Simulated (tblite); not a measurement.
Species: C4H9FSi.
Z-matrix (Å and degrees, GFN2-xTB geometry), rows numbered from 1:
```
F 
Si  1  1.6215
C   2  1.8994  1  110.71
C   3  1.5334  2  104.33  1  -128.48
C   4  1.5281  3  108.09  2    37.80
C   5  1.5349  4  108.30  3   -50.61
H   2  1.4532  1  103.91  3   128.55
H   3  1.0880  2  115.06  1   109.87
H   3  1.0915  2  110.07  1   -10.91
H   4  1.0923  3  109.32  2   -80.81
H   4  1.0916  3  111.42  2   160.03
H   5  1.0921  4  108.81  3    68.05
H   5  1.0916  4  111.09  3  -173.28
H   6  1.0886  2  114.21  1   -19.84
H   6  1.0900  2  110.98  1  -140.71
```

Computed with GFN2-xTB (tblite): harmonic, unscaled wavenumbers at the GFN2-xTB geometry, gas phase. The method is semi-empirical: single wavenumbers can be off by several per cent or more. Modes of hydrogen on silicon can be 10 to 20 % off. One conformer, not necessarily the lowest.

Harmonic wavenumbers (cm⁻¹): 87.4, 172.6, 227.6, 263.0, 400.8, 503.3, 574.4, 636.3, 693.7, 726.6, 739.9, 797.7, 838.0, 896.2, 926.5, 961.3, 1027.5, 1055.6, 1105.0, 1126.8, 1201.1, 1214.0, 1272.8, 1281.2, 1324.6, 1337.0, 1475.2, 1479.5, 1496.7, 1505.8, 2343.5, 2961.4, 2968.5, 2979.6, 2981.3, 2986.9, 2993.0, 3012.1, 3016.8.

A = 4767, B = 2303, C = 1865 MHz; mass 104.046 u (most abundant isotopes); point group C1, symmetry number 1.

**Question.** What is the zero-point energy?

**Answer.** Half the sum of the wavenumbers: 26796 cm⁻¹ = 320.55 kJ/mol.

**Question.** Entropy at 200 K, 1 bar (ideal gas, RRHO, classical rotation)?

**Answer.** Translation 158.48, rotation 108.63, vibration 34.34: S = 301.5 J/(mol K).

**Question.** And Cp and H(200 K) − H(0)?

**Answer.** Cp = 81.41 J/(mol K), of which vibrations give 48.15 (their classical limit is 39 R = 324.3); H(200 K) − H(0) = 10.82 kJ/mol without the zero-point energy, 4.17 from vibrations.

**Question.** What must be added to the electronic energy to get the Gibbs energy at 200 K and 1 bar?

**Answer.** ZPE + [H(200 K) − H(0)] − T·S = 320.55 + 10.82 − 60.29 = 271.08 kJ/mol.

**Question.** Which modes carry the vibrational entropy at 200 K?

**Answer.** 87.4 cm⁻¹: 12.31; 172.6 cm⁻¹: 7.03; 227.6 cm⁻¹: 5.09; 263.0 cm⁻¹: 4.15; 400.8 cm⁻¹: 1.90; 503.3 cm⁻¹: 1.05 J/(mol K); the other 33 give 2.81 together.

**Question.** How do the functions run with temperature in this model?

**Answer.** 
```tsv
T (K)	S (J/(mol K))	Cp (J/(mol K))	H − H(0) (kJ/mol)	G − H(0) (kJ/mol)	ln q(vib)
50	224.0	40.5	1.77	-9.43	0.09
100	256.2	53.6	4.13	-21.49	0.49
298.15	340.2	115.4	20.45	-80.97	2.94
373.15	368.9	141.5	30.10	-107.57	4.05
500	415.9	179.5	50.56	-157.37	6.06
750	499.4	232.0	102.52	-272.05	10.21
1000	571.2	266.1	165.07	-406.10	14.28
```

q(vib) and H(0) count from the zero-point level.

Hindered rotation and anharmonicity are outside this model. Other conformers, if any are populated, would add a mixing term that is left out. The structure is chiral; the term R ln 2 for an equal mix with its mirror image is left out.

Time and hardware: the GFN2-xTB harmonic vibrations run behind this (15 atoms in its input) needed 0.66 s of wall time on one thread of Arm Neoverse N1. The host was shared with other jobs.
